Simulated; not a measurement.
Md64+, configuration [Kr] 4d1. All-electron calculation, Dirac Kohn-Sham, PBE, spin-unpolarised, spherical densities, finite nucleus; open shells fill j = l - 1/2 first; Fermi nuclear charge, rms radius 5.89 fm (estimated from 0.836 A^(1/3) + 0.57 fm). Program: a radial shooting solver on a logarithmic mesh with Libxc functionals.

Normalised radial functions P(r) = r R(r) (large component), r in bohr:

r           4s1/2    4p1/2    4p3/2
0.001188   0.4795   0.1186   0.0140
0.001535   0.5439   0.1477   0.0221
0.001967   0.6052   0.1837   0.0343
0.002521   0.6600   0.2295   0.0528
0.003256   0.7010   0.2901   0.0818
0.004173   0.7139   0.3648   0.1236
0.005348   0.6852   0.4583   0.1841
0.006853   0.5971   0.5721   0.2694
0.008852   0.4254   0.7090   0.3891
0.01134    0.1693   0.8511   0.5379
0.01454   -0.1688   0.9809   0.7124
0.01863   -0.5500   1.0588   0.8893
0.02406   -0.8975   1.0208   1.0224
0.03083   -1.0504   0.7950   1.0218
0.03951   -0.8700   0.3289   0.7965
0.05063   -0.2780  -0.3516   0.2822
0.06541    0.6296  -1.0899  -0.4918
0.08382    1.3688  -1.4805  -1.2042
0.1074     1.3901  -1.1617  -1.4247
0.1387     0.3481   0.0102  -0.7449
0.1778    -1.2293   1.4601   0.6442
0.2278    -2.3025   2.3273   1.9337
0.292     -2.1669   2.0960   2.2388
0.3771    -1.1906   1.1446   1.4951
0.4833    -0.3865   0.3780   0.5972
0.6193    -0.0664   0.0674   0.1307
0.7936    -0.0052   0.0056   0.0137
1.025     -0.0001   0.0002   0.0005
1.314     0.0000   0.0000   0.0000

4s1/2: eigenvalue -5288.0 eV, 3 radial nodes at r = 0.0129, 0.0550, 0.147 bohr, <r> = 0.252 bohr, 90 % of the charge inside 0.359 bohr. 4p1/2: eigenvalue -5110.8 eV, 2 radial nodes at r = 0.0449, 0.139 bohr, <r> = 0.247 bohr, 90 % of the charge inside 0.355 bohr. 4p3/2: eigenvalue -4597.9 eV, 2 radial nodes at r = 0.0559, 0.160 bohr, <r> = 0.275 bohr, 90 % of the charge inside 0.393 bohr.

The calculation behind this needed 0.09 s of wall time on one thread (processor not recorded).
